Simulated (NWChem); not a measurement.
```json
[
 {"": "A", "SMILES": "[OH][Al]([I])[I]", "formula": "AlHOI2", "geometry optimised at": "PBE-D3(BJ)/def2-SVP"},
 {"": "B", "SMILES": "[I][HfH2][I]", "formula": "HfH2I2", "geometry optimised at": "PBE0/def2-SVP"},
 {"": "C", "SMILES": "O[SiH2]O[SiH2]F", "formula": "Si2H5O2F", "geometry optimised at": "PBE0/def2-SVP"},
 {"": "D", "SMILES": "[NH2][ZrH3]", "formula": "ZrNH5", "geometry optimised at": "PBE0/def2-SVP"}
]
```

Rank by dipole moment, lowest first, as NWChem gives it at M05-2X/def2-SVP; def2 core potentials past Kr. Flexible species stand in one conformer each, which need not be the lowest.

B (0.35 D), C (1.13 D), A (1.84 D), D (2.38 D)
